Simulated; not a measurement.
`[SiH3]C([SiH3])(Cl)Cl` + `OB[SiH3]` → `[SiH3]BO[SiH3]` + `[SiH3]C(Cl)Cl`  (ligand exchange at the Si–C bond)

Computed with an electronic-structure code on PBE0-D4/def2-TZVP structures; ΔE is electronic, products minus reactants. CCSD(T)/CBS is the MP2 limit (def2-TZVPP, def2-QZVPP) plus CCSD(T) − MP2 in def2-TZVPP, frozen cores. DFT in def2-TZVPP. B3LYP here is the variant with VWN-RPA as its local correlation; programs differ in this. Each species was taken in one conformer, which may not be the lowest.

| level | ΔE (kcal/mol) | difference from CCSD(T)/CBS |
| --- | --- | --- |
| PBE-D4 | -16.5 | 3.2 |
| r2SCAN-D4 | -19.5 | 0.2 |
| PBE | -18.0 | 1.7 |
| r2SCAN | -19.8 | -0.1 |
| PBE0 | -19.4 | 0.3 |
| B3LYP | -22.9 | -3.2 |
| HF/def2-TZVPP | -27.9 | -8.2 |
| SCS-MP2/def2-TZVPP | -21.1 | -1.4 |
| HF/def2-QZVPP | -28.3 | -8.6 |
| CCSD/CBS(def2) | -21.0 | -1.3 |
| CCSD(T)/CBS | -19.7 | 0 |

Largest T1 diagnostic among the species: 0.014.

From PBE to PBE0 (25 % exact exchange), in def2-TZVPP and without D4, ΔE moves by −1.4 kcal/mol. The D4 term adds +2.5 kcal/mol with B3LYP and +1.3 kcal/mol with PBE0; it sums over pairs of atoms, weighted by their polarisabilities, and B3LYP, whose exchange is more repulsive, gets the larger term. In def2-TZVPP, CCSD(T) changes the Hartree–Fock value by +8.1 kcal/mol (the triples alone add +1.3 kcal/mol) and MP2 changes it by +8.6 kcal/mol.

CCSD(T)/CBS has its own doubt, a few kJ/mol and more with outer-core shells, so smaller differences from it don't rank the levels.

Wall times of runs on species here (8 to 11 atoms): PBE-D4/def2-TZVPP single point (4 runs), 1.8 to 3.6 s each; r2SCAN-D4/def2-TZVPP single point (4 runs), 3.7 to 7 s each; PBE0-D4/def2-TZVP relaxation (4 runs), 19 s to 2 min each; CCSD(T)/def2-TZVPP single point (4 runs), 23 s to 9.7 min each. They ran on 2 to 4 threads of various Arm Neoverse and Intel Xeon processors. The hosts were shared with other jobs. The program was a development build.
